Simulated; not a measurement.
Cn, configuration [Rn] 5f14 6d10 7s2 (a chosen configuration; the ground configuration is not known).

Method: Dirac Kohn-Sham, LDA (Slater exchange, Perdew-Wang correlation), spin-unpolarised, spherical densities, finite nucleus; Fermi nuclear charge, rms radius 6.07 fm (estimated from 0.836 A^(1/3) + 0.57 fm); computed with a radial shooting solver on a logarithmic mesh with Libxc functionals.

Energy parts (Ry):
total: -94666.3788
kinetic: 135015.4481
electron-nucleus: -262130.4661
Hartree: 33809.1638
exchange-correlation: -1360.5245

Orbitals (lengths in bohr, moments of r in powers of bohr):
orbital  occ.  eigenvalue (Ry)       <r>      <r^2>   <1/r>
1s1/2       2        -14052.89  0.009833  0.0001412   185.7
2s1/2       2        -2854.436   0.04030   0.002003   49.76
2p1/2       2        -2784.642   0.03123   0.001286   50.54
2p3/2       4        -1988.759   0.04462   0.002434   28.75
3s1/2       2        -763.9898    0.1068    0.01325   17.42
3p1/2       2        -728.9235   0.09865    0.01154   17.51
3p3/2       4        -536.6368    0.1225    0.01751   11.71
3d3/2       4        -480.5440    0.1044    0.01281   11.62
3d5/2       6        -447.6488    0.1109    0.01432   10.75
4s1/2       2        -217.5533    0.2294    0.05966   7.407
4p1/2       2        -200.2374    0.2246    0.05773   7.347
4p3/2       4        -145.4878    0.2683    0.08186   5.371
4d3/2       4        -118.2521    0.2596    0.07766   5.206
4d5/2       6        -109.4045    0.2712    0.08451   4.897
4f5/2       6        -73.63007    0.2504    0.07236   4.686
4f7/2       8        -71.02806    0.2558    0.07536   4.571
5s1/2       2        -56.05768    0.4537     0.2305   3.425
5p1/2       2        -48.28122    0.4606     0.2387   3.328
5p3/2       4        -32.55584    0.5467     0.3356   2.558
5d3/2       4        -21.16456    0.5783     0.3791   2.355
5d5/2       6        -18.94015    0.6042     0.4136   2.227
6s1/2       2         -9.91472    0.9304     0.9647   1.515
6p1/2       2         -7.11718    0.9930      1.104   1.404
5f5/2       6         -5.53204    0.7033     0.5755   1.851
5f7/2       8         -5.06680    0.7204     0.6043   1.802
6p3/2       4         -3.87803     1.231      1.702   1.070
6d3/2       4         -0.76572     1.665      3.237  0.7862
7s1/2       2         -0.70504     2.460      6.879  0.5226
6d5/2       6         -0.53025     1.826      3.939  0.7159
7p1/2       0         -0.21672     3.272      12.54  0.3917
7p3/2       0         -0.04922     5.045      30.96  0.2537

The highest occupied level is 6d5/2 at -7.214 eV. The electron density at the nucleus is 3.482e+07 e/bohr^3. Summed over all electrons, <r^2> = 78.54 bohr^2, which gives a Langevin (diamagnetic) susceptibility term of -62.2 x 10^-6 cm^3/mol. The density falls to 0.001 e/bohr^3 at r = 4.31 bohr.

The calculation behind this took 0.26 s of wall time on one thread (processor not recorded).
